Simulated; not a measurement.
Pu I, configuration [Hg] 5f6 6p5 7s2 6f1 (not the ground configuration). All-electron calculation, Dirac Kohn-Sham, PBEsol, spin-unpolarised, spherical densities, point nucleus; open shells fill j = l - 1/2 first. Program: a radial shooting solver on a logarithmic mesh with Libxc functionals.

Unscreened Slater integrals over Kohn-Sham orbitals (eV). Large and small components are both included. Empty in this configuration: 5f7/2.

\begin{tabular}{lr}
integral & value \\ \hline
F0(6f5/2,6f5/2) & 1.4570 \\
F2(6f5/2,6f5/2) & 0.82861 \\
F4(6f5/2,6f5/2) & 0.56019 \\
F0(6f5/2,7s1/2) & 1.8085 \\
G3(6f5/2,7s1/2) & 0.023827 \\
F0(6f5/2,5f5/2) & 1.8138 \\
F2(6f5/2,5f5/2) & 0.032346 \\
F4(6f5/2,5f5/2) & 0.0044933 \\
G0(6f5/2,5f5/2) & 0.0032562 \\
G2(6f5/2,5f5/2) & 0.0030584 \\
G4(6f5/2,5f5/2) & 0.0022135 \\
F0(6f5/2,6p3/2) & 1.8125 \\
F2(6f5/2,6p3/2) & 0.050418 \\
G2(6f5/2,6p3/2) & 0.0012949 \\
G4(6f5/2,6p3/2) & 0.0011426 \\
F0(6f5/2,5f7/2) & 1.8137 \\
F2(6f5/2,5f7/2) & 0.034455 \\
F4(6f5/2,5f7/2) & 0.0048515 \\
G2(6f5/2,5f7/2) & 0.0031307 \\
G4(6f5/2,5f7/2) & 0.0022744 \\
G6(6f5/2,5f7/2) & 0.0017232 \\
F0(7s1/2,7s1/2) & 6.8187 \\
F0(7s1/2,5f5/2) & 8.5307 \\
G3(7s1/2,5f5/2) & 0.60979 \\
F0(7s1/2,6p3/2) & 8.2486 \\
G1(7s1/2,6p3/2) & 1.0320 \\
F0(7s1/2,5f7/2) & 8.5011 \\
G3(7s1/2,5f7/2) & 0.65548 \\
F0(5f5/2,5f5/2) & 18.491 \\
F2(5f5/2,5f5/2) & 9.0022 \\
F4(5f5/2,5f5/2) & 5.8094 \\
F0(5f5/2,6p3/2) & 15.007 \\
F2(5f5/2,6p3/2) & 6.6665 \\
G2(5f5/2,6p3/2) & 4.5560 \\
G4(5f5/2,6p3/2) & 3.3234 \\
F0(5f5/2,5f7/2) & 18.198 \\
F2(5f5/2,5f7/2) & 8.8380 \\
F4(5f5/2,5f7/2) & 5.6966 \\
G2(5f5/2,5f7/2) & 8.8277 \\
G4(5f5/2,5f7/2) & 5.6913 \\
G6(5f5/2,5f7/2) & 4.1516 \\
F0(6p3/2,6p3/2) & 13.438 \\
F2(6p3/2,6p3/2) & 7.3375 \\
F0(6p3/2,5f7/2) & 14.859 \\
F2(6p3/2,5f7/2) & 6.6918 \\
G2(6p3/2,5f7/2) & 4.7013 \\
G4(6p3/2,5f7/2) & 3.4085 \\
F0(5f7/2,5f7/2) & 17.916 \\
F2(5f7/2,5f7/2) & 8.6875 \\
F4(5f7/2,5f7/2) & 5.5945 \\
F6(5f7/2,5f7/2) & 4.0788 \\
\end{tabular}

Cost: the calculation behind this took 0.33 s of wall time on one thread (processor not recorded).
